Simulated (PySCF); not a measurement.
Isomers of C7H14O3, mass 146.094 u with the commonest isotopes. Computed with PBE0/pcSseg-1 in PySCF (dipole) on a GFN2-xTB geometry, gas phase. One conformer each, none proved a minimum here; rigid rotors.

Problem. Order these by rotational constant A, smallest first.
A. `[CH3:1][C@@H:2]([OH:3])[C:4](=[O:5])[O:6][C:7]([CH3:8])([CH3:9])[CH3:10]` with C1–C2–O3–H 102°, C1–C2–C4–O5 -108°, C2–C4–O6–C7 -178°
B. `[CH3:1][CH2:2][CH2:3][CH2:4][O:5][C:6](=[O:7])[C@H:8]([CH3:9])[OH:10]` with C1–C2–C3–C4 180°, C2–C3–C4–O5 177°, C3–C4–O5–C6 83°, C4–O5–C6–O7 0°, O5–C6–C8–C9 -73°
C. `[CH3:1][CH2:2][O:3][C:4](=[O:5])[C@@H:6]([CH3:7])[O:8][CH2:9][CH3:10]` with C1–C2–O3–C4 -84°, C2–O3–C4–O5 -1°, O3–C4–C6–C7 -80°, C4–C6–O8–C9 80°, C6–O8–C9–C10 -71°
D. `[CH3:1][O:2][C@H:3]([CH3:4])[C:5](=[O:6])[O:7][CH:8]([CH3:9])[CH3:10]` with C1–O2–C3–C4 -171°, O2–C3–C5–O6 8°, C3–C5–O7–C8 -177°, C5–O7–C8–C9 81°

Solution. C (1860 MHz), A (2420 MHz), D (2485 MHz), B (3454 MHz).

Problem. Order these by radius of gyration √(Σ m r²/M), largest first.
A. `[CH3:1][C@@H:2]([OH:3])[C:4](=[O:5])[O:6][C:7]([CH3:8])([CH3:9])[CH3:10]` with C1–C2–O3–H 102°, C1–C2–C4–O5 -108°, C2–C4–O6–C7 -178°
B. `[CH3:1][CH2:2][O:3][C:4](=[O:5])[C@@H:6]([CH3:7])[O:8][CH2:9][CH3:10]` with C1–C2–O3–C4 -84°, C2–O3–C4–O5 -1°, O3–C4–C6–C7 -80°, C4–C6–O8–C9 80°, C6–O8–C9–C10 -71°
C. `[CH3:1][O:2][C@H:3]([CH3:4])[C:5](=[O:6])[O:7][CH:8]([CH3:9])[CH3:10]` with C1–O2–C3–C4 -171°, O2–C3–C5–O6 8°, C3–C5–O7–C8 -177°, C5–O7–C8–C9 81°
D. `[CH3:1][CH2:2][CH2:3][CH2:4][O:5][C:6](=[O:7])[C@H:8]([CH3:9])[OH:10]` with C1–C2–C3–C4 180°, C2–C3–C4–O5 177°, C3–C4–O5–C6 83°, C4–O5–C6–O7 0°, O5–C6–C8–C9 -73° (butyl lactate)

Solution. D (2.750 Å), C (2.397 Å), A (2.292 Å), B (2.253 Å).

Problem. Order these by out-of-plane moment Σ m c² = (Ia + Ib − Ic)/2, smallest first.
A. `[CH3:1][O:2][C@H:3]([CH3:4])[C:5](=[O:6])[O:7][CH:8]([CH3:9])[CH3:10]` with C1–O2–C3–C4 -171°, O2–C3–C5–O6 8°, C3–C5–O7–C8 -177°, C5–O7–C8–C9 81°
B. `[CH3:1][CH2:2][O:3][C:4](=[O:5])[C@@H:6]([CH3:7])[O:8][CH2:9][CH3:10]` with C1–C2–O3–C4 -84°, C2–O3–C4–O5 -1°, O3–C4–C6–C7 -80°, C4–C6–O8–C9 80°, C6–O8–C9–C10 -71°
C. `[CH3:1][C@@H:2]([OH:3])[C:4](=[O:5])[O:6][C:7]([CH3:8])([CH3:9])[CH3:10]` with C1–C2–O3–H 102°, C1–C2–C4–O5 -108°, C2–C4–O6–C7 -178°
D. `[CH3:1][CH2:2][CH2:3][CH2:4][O:5][C:6](=[O:7])[C@H:8]([CH3:9])[OH:10]` with C1–C2–C3–C4 180°, C2–C3–C4–O5 177°, C3–C4–O5–C6 83°, C4–O5–C6–O7 0°, O5–C6–C8–C9 -73°

Solution. D (39.39 u·Å²), C (71.98 u·Å²), B (77.71 u·Å²), A (79.31 u·Å²).

```tsv
SMILES	point group	Ia (u·Å²)	Ib (u·Å²)	Ic (u·Å²)	κ	μa (D)	μb (D)	μc (D)
CCCCOC(=O)[C@H](C)O	C1	146.32	997.54	1065.08	-0.98	2.14	2.14	0.02
C[C@@H](O)C(=O)OC(C)(C)C	C1	208.85	630.84	695.72	-0.91	3.05	1.50	0.14
CO[C@H](C)C(=O)OC(C)C	C1	203.36	715.44	760.17	-0.95	1.80	0.50	1.77
CCOC(=O)[C@@H](C)OCC	C1	271.75	547.70	664.03	-0.71	0.12	0.70	0.85
```

Time and hardware: 4 timed runs behind this (PBE0/pcSseg-1 NMR shielding; inputs of 24 atoms) took 49 s to 2.7 min of wall time each, on one thread of Arm Neoverse V1 or Arm Neoverse V2 (where recorded). Some hosts were shared, so the times are rough.
